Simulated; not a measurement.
Nudged elastic band run: F4H4SiZr

input.yaml

```yaml
crystal:
  periodic: [false, false, false]
  atoms:
    - { symbol: Zr, position_ang: [0.264789, -0.06791, 0.092226] }
    - { symbol: F, position_ang: [0.928497, 0.281256, 1.843637] }
    - { symbol: F, position_ang: [1.782579, 0.034468, -1.044915] }
    - { symbol: F, position_ang: [-0.931619, 1.277382, -0.558853] }
    - { symbol: F, position_ang: [-0.408034, -1.838836, -0.122437] }
    - { symbol: Si, position_ang: [-3.101004, 0.071878, 1.274203] }
    - { symbol: H, position_ang: [-3.333309, -0.428695, -0.105837] }
    - { symbol: H, position_ang: [-3.87699, -0.726421, 2.261791] }
    - { symbol: H, position_ang: [-3.404224, 1.521683, 1.389941] }
    - { symbol: H, position_ang: [-1.650781, -0.124807, 1.623845] }
basis:
  gaussian: { orbitals: def2-SVP }
hamiltonian:
  xc: r2scan
  dispersion: d4
neb:
  order_check: false
  images: 9
  f_tol: 0.05
  max_iterations: 60
  final_atoms:
    - { symbol: Zr, position_ang: [-0.26186601, -0.05388964, -0.25399869] }
    - { symbol: F, position_ang: [-0.25861553, -0.77206834, 1.97201897] }
    - { symbol: F, position_ang: [1.08837817, 1.13119312, 0.36778944] }
    - { symbol: F, position_ang: [-0.71398123, 0.63491143, -1.96310077] }
    - { symbol: F, position_ang: [0.14414608, -1.87919877, -0.59764996] }
    - { symbol: Si, position_ang: [-2.7795883, 0.36548683, 0.91234414] }
    - { symbol: H, position_ang: [-3.95925892, -0.42502712, 0.43576384] }
    - { symbol: H, position_ang: [-2.58377919, -0.18360977, 2.34440678] }
    - { symbol: H, position_ang: [-3.23413291, 1.76765323, 1.18051539] }
    - { symbol: H, position_ang: [-1.17139817, -0.58545298, 2.25551185] }
  initial_path:
    images:
      - { positions_ang: [[0.264789, -0.06791, 0.092226], [0.928497, 0.281256, 1.843637], [1.782579, 0.034468, -1.044915], [-0.931619, 1.277382, -0.558853], [-0.408034, -1.838836, -0.122437], [-3.101004, 0.071878, 1.274203], [-3.333309, -0.428695, -0.105837], [-3.87699, -0.726421, 2.261791], [-3.404224, 1.521683, 1.389941], [-1.650781, -0.124807, 1.623845]] }
      - { positions_ang: [[0.20879407, -0.05591482, 0.06769657], [0.75014422, 0.22388079, 1.93470944], [1.79340996, 0.02387854, -0.98216216], [-0.93603746, 1.34431116, -0.58119767], [-0.52057778, -1.79493385, -0.2313469], [-3.03190619, 0.05902348, 1.20905619], [-3.37995001, -0.52280151, -0.05642159], [-3.65719395, -0.6670638, 2.27768299], [-3.38315663, 1.48924368, 1.28287496], [-1.57362224, -0.09962567, 1.73270917]] }
      - { positions_ang: [[0.15279914, -0.04391964, 0.04316714], [0.57179145, 0.16650558, 2.02578188], [1.80424092, 0.01328909, -0.91940933], [-0.94045593, 1.41124032, -0.60354235], [-0.63312157, -1.75103171, -0.3402568], [-2.96280838, 0.04616897, 1.14390939], [-3.42659101, -0.61690801, -0.00700618], [-3.4373979, -0.60770661, 2.29357499], [-3.36208925, 1.45680435, 1.17580892], [-1.49646348, -0.07444434, 1.84157334]] }
      - { positions_ang: [[0.09680422, -0.03192446, 0.01863772], [0.39343867, 0.10913037, 2.11685432], [1.81507188, 0.00269963, -0.85665649], [-0.94487439, 1.47816948, -0.62588702], [-0.74566535, -1.70712956, -0.4491667], [-2.89371057, 0.03331445, 1.07876258], [-3.47323202, -0.71101452, 0.04240923], [-3.21760185, -0.54834941, 2.30946698], [-3.34102188, 1.42436503, 1.06874288], [-1.41930472, -0.04926301, 1.95043751]] }
      - { positions_ang: [[0.04080929, -0.01992928, -0.00589171], [0.21508589, 0.05175516, 2.20792675], [1.82590284, -0.00788983, -0.79390365], [-0.94929285, 1.54509864, -0.64823169], [-0.85820913, -1.66322741, -0.5580766], [-2.82461275, 0.02045993, 1.01361578], [-3.51987302, -0.80512102, 0.09182463], [-2.9978058, -0.48899221, 2.32535897], [-3.31995451, 1.39192571, 0.96167684], [-1.34214596, -0.02408168, 2.05930168]] }
      - { positions_ang: [[-0.01518564, -0.00793411, -0.03042114], [0.03673312, -0.00562005, 2.29899919], [1.8367338, -0.01847928, -0.73115081], [-0.95371131, 1.6120278, -0.67057637], [-0.97075291, -1.61932527, -0.6669865], [-2.75551494, 0.00760541, 0.94846897], [-3.56651403, -0.89922753, 0.14124004], [-2.77800975, -0.42963502, 2.34125096], [-3.29888713, 1.35948639, 0.8546108], [-1.2649872, 0.00109965, 2.16816585]] }
      - { positions_ang: [[-0.06452171, -0.01712521, -0.07513665], [-0.02233661, -0.15890971, 2.23360315], [1.68706268, 0.2114552, -0.51136276], [-0.9057653, 1.41660453, -0.92908125], [-0.74777311, -1.67129997, -0.65311919], [-2.76032961, 0.0791817, 0.941244], [-3.64506301, -0.80438745, 0.2001448], [-2.73916364, -0.38042997, 2.34188213], [-3.28593629, 1.44111976, 0.91979172], [-1.24626939, -0.11621088, 2.18563505]] }
      - { positions_ang: [[-0.11385779, -0.02631632, -0.11985216], [-0.08140634, -0.31219937, 2.1682071], [1.53739155, 0.44138968, -0.29157471], [-0.85781928, 1.22118125, -1.18758613], [-0.52479332, -1.72327467, -0.63925188], [-2.76514428, 0.15075798, 0.93401904], [-3.72361198, -0.70954736, 0.25904956], [-2.70031753, -0.33122492, 2.34251329], [-3.27298544, 1.52275313, 0.98497264], [-1.22755159, -0.2335214, 2.20310425]] }
      - { positions_ang: [[-0.16319386, -0.03550743, -0.16456767], [-0.14047607, -0.46548902, 2.10281106], [1.38772042, 0.67132416, -0.07178666], [-0.80987326, 1.02575798, -1.44609101], [-0.30181352, -1.77524937, -0.62538458], [-2.76995896, 0.22233427, 0.92679407], [-3.80216096, -0.61470728, 0.31795432], [-2.66147142, -0.28201987, 2.34314446], [-3.2600346, 1.6043865, 1.05015356], [-1.20883378, -0.35083193, 2.22057345]] }
      - { positions_ang: [[-0.21252993, -0.04469854, -0.20928318], [-0.1995458, -0.61877868, 2.03741501], [1.2380493, 0.90125864, 0.14800139], [-0.76192725, 0.8303347, -1.70459589], [-0.07883372, -1.82722407, -0.61151727], [-2.77477363, 0.29391055, 0.91956911], [-3.88070994, -0.5198672, 0.37685908], [-2.62262531, -0.23281482, 2.34377562], [-3.24708375, 1.68601987, 1.11533447], [-1.19011597, -0.46814246, 2.23804265]] }
      - { positions_ang: [[-0.26186601, -0.05388964, -0.25399869], [-0.25861553, -0.77206834, 1.97201897], [1.08837817, 1.13119312, 0.36778944], [-0.71398123, 0.63491143, -1.96310077], [0.14414608, -1.87919877, -0.59764996], [-2.7795883, 0.36548683, 0.91234414], [-3.95925892, -0.42502712, 0.43576384], [-2.58377919, -0.18360977, 2.34440678], [-3.23413291, 1.76765323, 1.18051539], [-1.17139817, -0.58545298, 2.25551185]] }
```

Run as:

```bash
$ dft run input.yaml --threads 4 --pin off --max-ram 5120MiB --backend cpu --events-out ev --progress --plain --runs-dir out
```

Output, in part (warnings, iteration lines, the closing report on the highest movable image, with atoms numbered from 0):

```
NEB end point (image 0): max|allowed force component| = 7.536e-3 eV/Å (the criterion of neb.relax_end_points is 1.000e-2)
NEB end point (image 10): max|allowed force component| = 1.509e-2 eV/Å (the criterion of neb.relax_end_points is 1.000e-2)
NEB iter   1: max|band force component| = 8.864e0 eV/Å  barrier→ = 4.0632 eV  barrier← = 2.0976 eV  Δτ_max = 0.2000 Å  (326 SCF iters)
NEB iter   2: max|band force component| = 1.599e0 eV/Å  barrier→ = 2.7788 eV  barrier← = 0.8132 eV  Δτ_max = 0.2000 Å  (313 SCF iters)
NEB iter   3: max|band force component| = 1.796e0 eV/Å  barrier→ = 2.3696 eV  barrier← = 0.4041 eV  Δτ_max = 0.2000 Å  (311 SCF iters)
NEB iter   4: max|band force component| = 2.081e0 eV/Å  barrier→ = 2.2997 eV  barrier← = 0.3341 eV  Δτ_max = 0.1027 Å  (304 SCF iters)
NEB iter   5: max|band force component| = 1.780e0 eV/Å  barrier→ = 2.2702 eV  barrier← = 0.3047 eV  Δτ_max = 0.1017 Å  (269 SCF iters)
NEB iter   6: max|band force component| = 9.220e-1 eV/Å  barrier→ = 2.2448 eV  barrier← = 0.2793 eV  Δτ_max = 0.1914 Å  (271 SCF iters)
NEB iter   7: max|band force component| = 1.010e0 eV/Å  barrier→ = 2.2214 eV  barrier← = 0.2558 eV  Δτ_max = 0.0945 Å  (289 SCF iters)
NEB iter   8: max|band force component| = 5.829e-1 eV/Å  barrier→ = 2.2148 eV  barrier← = 0.2492 eV  Δτ_max = 0.0956 Å  (269 SCF iters)
NEB iter   9: max|band force component| = 2.991e-1 eV/Å  barrier→ = 2.1990 eV  barrier← = 0.2335 eV  CI = image 7  Δτ_max = 0.1928 Å  (270 SCF iters)
NEB iter  10: max|band force component| = 1.800e0 eV/Å  barrier→ = 2.2000 eV  barrier← = 0.2345 eV  CI = image 7  Δτ_max = 0.0968 Å  (303 SCF iters)
NEB iter  11: max|band force component| = 6.668e-1 eV/Å  barrier→ = 2.1673 eV  barrier← = 0.2017 eV  CI = image 7  Δτ_max = 0.1824 Å  (266 SCF iters)
NEB iter  12: max|band force component| = 5.264e-1 eV/Å  barrier→ = 2.1574 eV  barrier← = 0.1918 eV  CI = image 7  Δτ_max = 0.1698 Å  (295 SCF iters)
NEB iter  13: max|band force component| = 6.042e-1 eV/Å  barrier→ = 2.1559 eV  barrier← = 0.1904 eV  CI = image 7  Δτ_max = 0.0859 Å  (274 SCF iters)
NEB iter  14: max|band force component| = 1.880e-1 eV/Å  barrier→ = 2.1395 eV  barrier← = 0.1740 eV  CI = image 7  Δτ_max = 0.1073 Å  (262 SCF iters)
NEB iter  15: max|band force component| = 2.672e-1 eV/Å  barrier→ = 2.1388 eV  barrier← = 0.1732 eV  CI = image 7  Δτ_max = 0.0552 Å  (269 SCF iters)
NEB iter  16: max|band force component| = 6.310e-2 eV/Å  barrier→ = 2.1380 eV  barrier← = 0.1724 eV  CI = image 7  Δτ_max = 0.0769 Å  (266 SCF iters)
NEB iter  17: max|band force component| = 5.518e-2 eV/Å  barrier→ = 2.1377 eV  barrier← = 0.1721 eV  CI = image 7  Δτ_max = 0.1079 Å  (270 SCF iters)
NEB iter  18: max|band force component| = 1.389e-1 eV/Å  barrier→ = 2.1375 eV  barrier← = 0.1720 eV  CI = image 7  Δτ_max = 0.0538 Å  (271 SCF iters)
NEB iter  19: max|band force component| = 4.866e-2 eV/Å  barrier→ = 2.1375 eV  barrier← = 0.1719 eV  CI = image 7  Δτ_max = 0.0000 Å  (533 SCF iters)
Total energy: -20081.98599817 eV, -737.9993733739 hartree
Atom 0 at    -0.251974    -0.111913    -0.157725 Å, force     0.018763     0.009726    -0.001801 eV/Å
Atom 1 at    -0.059139    -0.889968     1.930086 Å, force     0.002805    -0.011526     0.000932 eV/Å
Atom 2 at     1.179103     1.084137     0.188743 Å, force    -0.004542    -0.003077    -0.002020 eV/Å
Atom 3 at    -1.178915     0.700517    -1.602357 Å, force    -0.002688     0.004985    -0.001309 eV/Å
Atom 4 at     0.163889    -1.843580    -0.810338 Å, force    -0.001146    -0.005593     0.001732 eV/Å
Atom 5 at    -2.757762     0.301954     1.203430 Å, force    -0.009864    -0.004323     0.003367 eV/Å
Atom 6 at    -3.725666    -0.401488     0.304662 Å, force    -0.006792    -0.002154     0.000585 eV/Å
Atom 7 at    -3.105690    -0.077352     2.615989 Å, force     0.001084     0.000051    -0.002124 eV/Å
Atom 8 at    -2.953194     1.780940     1.082819 Å, force     0.001376     0.001527    -0.002516 eV/Å
Atom 9 at    -1.040747    -0.543249     1.898293 Å, force     0.001004     0.010384     0.003153 eV/Å
Dipole moment:    -0.082250    -0.049820     0.224333 e Å
```

The run converged. A vibrational analysis at the climbing image gives one clearly imaginary mode, 244i cm⁻¹: a first-order saddle point. The orbitals stay closed-shell, which can raise the energy where a bond breaks towards radicals; this wasn't checked here.

Final band (atoms are numbered from 1 in the order of the input):

| image | path coordinate (Å) | energy (kcal/mol) | Si6–H10 (Å) | Zr1–Si6 (Å) | F2–H10 (Å) |
| --- | --- | --- | --- | --- | --- |
| 0 | 0.00 | 0.0 | 1.50 | 3.57 | 2.62 |
| 1 | 0.81 | 0.1 | 1.50 | 3.62 | 2.66 |
| 2 | 1.62 | 0.9 | 1.50 | 3.79 | 2.63 |
| 3 | 2.43 | 2.3 | 1.50 | 4.03 | 2.60 |
| 4 | 3.24 | 3.6 | 1.49 | 3.95 | 2.41 |
| 5 | 4.05 | 6.8 | 1.50 | 3.51 | 2.17 |
| 6 | 4.86 | 22.8 | 1.55 | 3.14 | 1.74 |
| 7 | 5.67 | 49.3 | 2.04 | 2.88 | 1.04 |
| 8 | 6.05 | 48.3 | 2.23 | 2.83 | 0.97 |
| 9 | 6.44 | 46.3 | 2.33 | 2.80 | 0.96 |
| 10 | 6.83 | 45.3 | 2.30 | 2.81 | 0.97 |

The run took 9.7 min on 4 threads of Arm Neoverse V1, with other jobs on the host, peak memory 0.24 GiB.
